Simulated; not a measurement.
Reactions of CH6BNOSe, SMILES `NCB(O)[SeH]`.

Gas-phase electronic energies from the program, PBE0-D4/def2-TZVP geometries. CCSD(T)/CBS is the MP2 limit (def2-TZVPP, def2-QZVPP) plus CCSD(T) − MP2 in def2-TZVPP, frozen cores. This one scheme is used for every species. Functionals use def2-TZVPP. For Ga, Se outer-core shells are correlated without core-valence functions, which leaves a few kJ/mol of doubt a bond. Scalar relativity is left out up to krypton. One conformer a species, not always the lowest.

```
                                                          reaction  B2PLYP (kcal/mol)  ωB97X-V (kcal/mol)  ωB97M-V (kcal/mol)
`NCB(O)[SeH]` + `[CH3][AlH][OH]` → `[CH3][Al]([OH])[SeH]` + `NCBO`              -19.9               -19.7               -20.2
                   `NCB(O)[SeH]` + `C=CC` → `C=C(C)[SeH]` + `NCBO`               18.4                18.1                18.1
           `NCB(O)[SeH]` + `[SiH3]C=S` → `S=C[SiH2][SeH]` + `NCBO`               -4.9                -5.1                -5.6
                     `NCB(O)[SeH]` + `OCO` → `OC(O)[SeH]` + `NCBO`               22.8                22.5                22.1
           `NCB(O)[SeH]` + `NN[SiH3]` → `NB(O)[SeH]` + `NCN[SiH3]`              -54.1               -52.5               -53.4
  `NCB(O)[SeH]` + `[OH][GaH][OH]` → `[OH][Ga]([OH])[SeH]` + `NCBO`              -13.4               -12.9               -12.9
               `NCB(O)[SeH]` + `OC(S)S` → `OC(S)(S)[SeH]` + `NCBO`               24.2                23.7                23.2
```

Problem. Give the CCSD(T)/CBS values in the same order. (Best estimate.)

Solution. Computed: -20.0, 18.7, -5.1, 23.5, -54.2, -12.9, 23.4 kcal/mol.

Largest T1 diagnostic: 0.015, for `[SiH3]C=S`.

Wall-clock times of runs on species here (6 to 12 atoms): PBE0-D4/def2-TZVPP single point (17 runs), 1 to 20 s each on 2 to 4 threads; PBE0-D4/def2-TZVP vibrational analysis (12 runs), 31 s to 8.5 min each on 2 to 4 threads, plus one NVIDIA H100 GPU for one of the runs. They ran on various AMD EPYC, Arm Neoverse and Intel Xeon processors (where recorded). Some hosts and some GPUs were shared with other jobs. The program was a development build.
